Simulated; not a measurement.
All-electron atom: Md I in [Rn] 5f13 7s2 (the NIST ground configuration). Method: Dirac Kohn-Sham, BLYP, spin-unpolarised, spherical densities, point nucleus; open shells fill j = l - 1/2 first; computed with a radial shooting solver on a logarithmic mesh with Libxc functionals.

Radial electron density D(r) = 4 pi r^2 rho(r):

| r (bohr) | D(r) (e/bohr) |
|---|---|
| 0.0008021 | 30.88 |
| 0.0009413 | 37.25 |
| 0.001114 | 45.11 |
| 0.001307 | 53.81 |
| 0.001533 | 63.75 |
| 0.0018 | 74.92 |
| 0.002112 | 87.22 |
| 0.002478 | 100.4 |
| 0.002908 | 114.2 |
| 0.003413 | 127.9 |
| 0.004005 | 140.9 |
| 0.004738 | 152.7 |
| 0.00556 | 161.1 |
| 0.006524 | 165.9 |
| 0.007656 | 166.5 |
| 0.008985 | 163.1 |
| 0.01054 | 156.7 |
| 0.01237 | 149.4 |
| 0.01452 | 144.2 |
| 0.01704 | 144.3 |
| 0.02016 | 152.2 |
| 0.02365 | 166.7 |
| 0.02776 | 183.8 |
| 0.03257 | 196.9 |
| 0.03823 | 199.5 |
| 0.04486 | 190.0 |
| 0.05264 | 174.2 |
| 0.06178 | 163.6 |
| 0.0725 | 167.9 |
| 0.08576 | 185.5 |
| 0.1006 | 198.3 |
| 0.1181 | 190.1 |
| 0.1386 | 162.0 |
| 0.1626 | 135.5 |
| 0.1909 | 131.1 |
| 0.224 | 144.1 |
| 0.2628 | 148.0 |
| 0.3084 | 125.8 |
| 0.3649 | 87.60 |
| 0.4282 | 61.65 |
| 0.5025 | 53.79 |
| 0.5897 | 53.07 |
| 0.692 | 48.30 |
| 0.812 | 38.85 |
| 0.9529 | 29.20 |
| 1.118 | 21.62 |
| 1.312 | 15.66 |
| 1.552 | 10.39 |
| 1.822 | 6.410 |
| 2.138 | 3.676 |
| 2.509 | 2.095 |
| 2.944 | 1.288 |
| 3.455 | 0.8654 |
| 4.054 | 0.5861 |
| 4.758 | 0.3635 |
| 5.583 | 0.1937 |
| 6.605 | 0.08120 |
| 7.751 | 0.02814 |
| 9.096 | 0.007567 |
| 10.67 | 0.001531 |
| 12.53 | 0.0002239 |

D(r) has 4 maxima, at r = 0.00724, 0.0364, 0.103, 0.251 bohr, and minima at 0.0157, 0.0643, 0.180 bohr, inside which lie 2.13, 10.76, 30.26 electrons.

Run time: the calculation behind this took 0.25 s (wall time) on one thread (processor not recorded).
